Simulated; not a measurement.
Results of a calculation; reference values are marked as such.
Ac LXIV, 26 electrons, occupied as [Ar] 3d8 (the NIST ground configuration).

Code: a radial shooting solver on a logarithmic mesh with Libxc functionals. Model: Dirac Kohn-Sham, OLYP, spin-unpolarised, spherical densities, point nucleus; open shells are shared between the two j in proportion to 2j + 1.

Energy parts (hartree):
part                       energy
total                 -22076.5381
kinetic                27221.4177
electron-nucleus      -52155.8319
Hartree                 3152.6626
exchange-correlation    -294.7865

Orbitals (lengths in bohr, moments of r in powers of bohr):
1s1/2: occ. 2; eigenvalue (hartree) -4083.719; <r^4> 2.326e-07
2s1/2: occ. 2; eigenvalue (hartree) -876.5507; <r^4> 0.00003156
2p1/2: occ. 2; eigenvalue (hartree) -850.8285; <r^4> 0.00001820
2p3/2: occ. 4; eigenvalue (hartree) -730.4169; <r^4> 0.00003246
3s1/2: occ. 2; eigenvalue (hartree) -321.2859; <r^4> 0.001002
3p1/2: occ. 2; eigenvalue (hartree) -310.3215; <r^4> 0.0008412
3p3/2: occ. 4; eigenvalue (hartree) -280.8191; <r^4> 0.001242
3d3/2: occ. 3.2; eigenvalue (hartree) -264.4752; <r^4> 0.0007556
3d5/2: occ. 4.8; eigenvalue (hartree) -258.1986; <r^4> 0.0008455

The highest occupied level is 3d5/2 at -7025.9 eV. The density falls to 0.001 e/bohr^3 at r = 0.52 bohr. For comparison, the ionisation energy in NIST's Atomic Spectra Database is 7088 eV (theoretical). In exact Kohn-Sham theory the highest level is minus the ionisation energy, but local and semilocal functionals leave it too shallow, through self-interaction and a potential that decays too fast; potentials with the right tail come closer.

Beside tabulated values, note that spin-unpolarised runs miss the spin-polarisation part of the exchange energy of open shells.

The run behind this needed 0.07 s on one thread (processor not recorded).
